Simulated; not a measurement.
Computed with frozen-core CCSD(T)/cc-pVTZ // B3LYP-D3(BJ)/def2-TZVP.

Input:
```yaml
crystal:
  periodic: [false, false, false]
  atoms:
    - { symbol: O, position_ang: [-1.489294, 0.492429, 1.907583] }
    - { symbol: Si, position_ang: [-2.089558, 0.625, 0.520573] }
    - { symbol: O, position_ang: [-1.320561, 0.355938, -0.864249] }
    - { symbol: Si, position_ang: [0.248646, -0.117184, -1.265751] }
    - { symbol: Si, position_ang: [1.573515, -0.433645, 0.647502] }
    - { symbol: H, position_ang: [-3.467539, 1.019494, 0.204416] }
    - { symbol: H, position_ang: [0.787613, 0.946916, -2.143806] }
    - { symbol: H, position_ang: [0.114124, -1.360411, -2.059554] }
    - { symbol: H, position_ang: [1.024728, -1.516332, 1.490633] }
    - { symbol: H, position_ang: [1.701785, 0.82664, 1.40884] }
    - { symbol: H, position_ang: [2.91654, -0.838841, 0.153812] }
basis:
  gaussian: { orbitals: cc-pVTZ }
correlation:
  method: ccsd_t
```

Output:

```
Functional definition: HF
1423 factors; integrals over basis functions are off by at most 1.1e-3 eV
mean field evaluation 1: about -27754.3347 eV, gradient 5.5e1 eV
mean field evaluation 2: about -27754.6664 eV, gradient 5.6e1 eV
mean field evaluation 4: about -27761.1502 eV, gradient 5.3e0 eV
mean field evaluation 8: about -27761.2763 eV, gradient 5.7e-1 eV
mean field evaluation 16: about -27754.3335 eV, gradient 5.6e1 eV
mean field -27761.27791045 eV, -1020.2081459389 hartree, gradient 5.1e-6 eV, S^2 0.000000; 0 other end points of the search recorded, 0 dependent functions left out
17 core orbitals not correlated
reference -27761.27791045 eV, -1020.2081459389 hartree; 15, 15 occupied and 214, 214 virtual orbitals, 1423 factors
second order -22.70274648 eV of doubles, -0.00000000 eV of singles
cycle   1  -22.99780676 eV  change   -3.0e-1 eV  update   1.4e-1
cycle   2  -23.69083244 eV  change   -6.9e-1 eV  update   4.8e-2
cycle   3  -23.91165964 eV  change   -2.2e-1 eV  update   2.7e-2
cycle   4  -23.89221326 eV  change    1.9e-2 eV  update   6.7e-3
cycle   5  -23.88664302 eV  change    5.6e-3 eV  update   3.2e-3
cycle   6  -23.88873491 eV  change   -2.1e-3 eV  update   1.0e-3
cycle   7  -23.88828703 eV  change    4.5e-4 eV  update   4.1e-4
cycle   8  -23.88811909 eV  change    1.7e-4 eV  update   1.5e-4
cycle   9  -23.88822181 eV  change   -1.0e-4 eV  update   6.5e-5
cycle  10  -23.88824739 eV  change   -2.6e-5 eV  update   2.5e-5
perturbative correction -0.94400364 eV, -0.0346914939 hartree
Total energy: -27786.11016148 eV, -1021.1207143325 hartree
```

Cost: roughly 7 core-minutes.
